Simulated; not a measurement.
Start from `C[SiH2]C(F)S` and change one atom or group to get `FC([SiH3])S`.

PBE0-D4/def2-TZVP geometries, multiplicity 1. Each molecule was computed in one conformer, which needn't be the lowest.

| property | `C[SiH2]C(F)S` |
| --- | --- |
| zero-point energy (PBE0-D4/def2-TZVP) / kJ/mol | 218.3 |
| HOMO–LUMO gap (B3LYP/def2-TZVPP) / eV | 7.18 |
| LUMO energy (PBE/def2-TZVPP) / eV | -0.70 |
| HOMO energy (PBE/def2-TZVPP) / eV | -6.19 |
| LUMO energy (B3LYP/def2-TZVPP) / eV | -0.01 |
| HOMO–LUMO gap (PBE/def2-TZVPP) / eV | 5.49 |

Question: What does the change do to each property? (An estimate is asked.)

Answer: the program gave:
| property | `FC([SiH3])S` | shift |
| --- | --- | --- |
| zero-point energy (PBE0-D4/def2-TZVP) / kJ/mol | 142.0 | -76.3 |
| HOMO–LUMO gap (B3LYP/def2-TZVPP) / eV | 6.91 | -0.27 |
| LUMO energy (PBE/def2-TZVPP) / eV | -1.08 | -0.38 |
| HOMO energy (PBE/def2-TZVPP) / eV | -6.33 | -0.14 |
| LUMO energy (B3LYP/def2-TZVPP) / eV | -0.42 | -0.41 |
| HOMO–LUMO gap (PBE/def2-TZVPP) / eV | 5.25 | -0.24 |

With PBE0 the HOMO falls by 0.13 eV and the LUMO falls by 0.44 eV, so the gap narrows by about 0.31 eV. PBE moves the HOMO by -0.14 eV and ωB97M-V by -0.13 eV. The zero-point energy changes by -76.3 kJ/mol with -9 modes.

B3LYP here is the variant with VWN-RPA as its local correlation; programs differ in this.

Positive LUMOs are unbound, so they and the gaps depend on the basis.

Wall times of runs on species here (9 to 12 atoms): PBE0-D4/def2-TZVPP single point (2 runs), 2.1 to 3.6 s each; wB97M-V/def2-TZVPP single point (2 runs), 7 to 16 s each; PBE0-D4/def2-TZVP relaxation (2 runs), 15 to 35 s each; PBE0-D4/def2-TZVP vibrational analysis (2 runs), 2.3 to 3.7 min each. They ran on 2 to 4 threads of Arm Neoverse V1 or Intel Xeon Platinum 8559C (where recorded). Some hosts were shared, so the times are rough. The program was a development build.
